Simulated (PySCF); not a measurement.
**Computed vibrations of [Hf(OCH3)2]2+**

[Hf(OCH3)2]2+ (singlet). PySCF 2.14.0, RKS PBE0, Hf def2-SVP with ECP60, O def2-SVP, C def2-SVP, H def2-SVP; non-relativistic Hamiltonian with scalar-relativistic core potentials where named; density fitting; no spin-orbit coupling. Central differences of gradients.

```xyz
11

Hf    0.0000    0.0000   -0.4185
O     1.4520    0.0000    0.6685
C     2.4180    0.0000    1.7443
H     3.4171    0.0000    1.2890
H     2.2560    0.9046    2.3462
H     2.2560   -0.9046    2.3462
O    -1.4520    0.0000    0.6685
C    -2.4180    0.0000    1.7443
H    -3.4171    0.0000    1.2890
H    -2.2560   -0.9046    2.3462
H    -2.2560    0.9046    2.3462
```

Run from Python with OMP_NUM_THREADS=2. Where DIIS fails, smearing, a level shift and second-order steps follow.
It took 3.5 min on 2 threads of Arm Neoverse V2, on a shared host.

**Question.** What are the harmonic wavenumbers and infrared intensities?

**Answer.** Modes are labelled in C2v; negative numbers are unstable modes, those under 60 cm⁻¹ near the noise; a finer grid moves soft modes by up to 10 cm⁻¹.
| cm⁻¹ | km/mol | symmetry |
| --- | --- | --- |
| -62 | – | a2 |
| -58 | – | b2 |
| 86 | 2.5 | a1 |
| 191 | 30.6 | b1 |
| 226 | 0.0 | a2 |
| 275 | 67.9 | b2 |
| 327 | 21.1 | a1 |
| 554 | 3.1 | a1 |
| 560 | 11.0 | b1 |
| 1079 | 404.4 | b1 |
| 1117 | 103.2 | a1 |
| 1140 | 0.0 | a2 |
| 1141 | 21.2 | b1 |
| 1141 | 2.8 | b2 |
| 1149 | 16.3 | a1 |
| 1432 | 14.2 | b1 |
| 1435 | 43.1 | a1 |
| 1438 | 0.0 | a2 |
| 1439 | 69.0 | b2 |
| 1447 | 4.8 | b1 |
| 1449 | 0.6 | a1 |
| 3077 | 20.6 | b1 |
| 3078 | 8.1 | a1 |
| 3213 | 0.0 | a2 |
| 3214 | 15.5 | b2 |
| 3221 | 9.3 | b1 |
| 3221 | 8.3 | a1 |

**Question.** Is this a minimum?

**Answer.** Probably not: 2 unstable, though so soft as to be near the noise; the lowest moves the atoms so:
```
Hf   0.00  0.00  0.00
O    0.00  0.01  0.00
C    0.00  0.01  0.00
H    0.00 -0.38  0.00
H    0.26  0.22 -0.24
H   -0.26  0.22  0.24
O    0.00 -0.01  0.00
C    0.00 -0.01  0.00
H    0.00  0.38  0.00
H   -0.26 -0.22 -0.24
H    0.26 -0.22  0.24
```
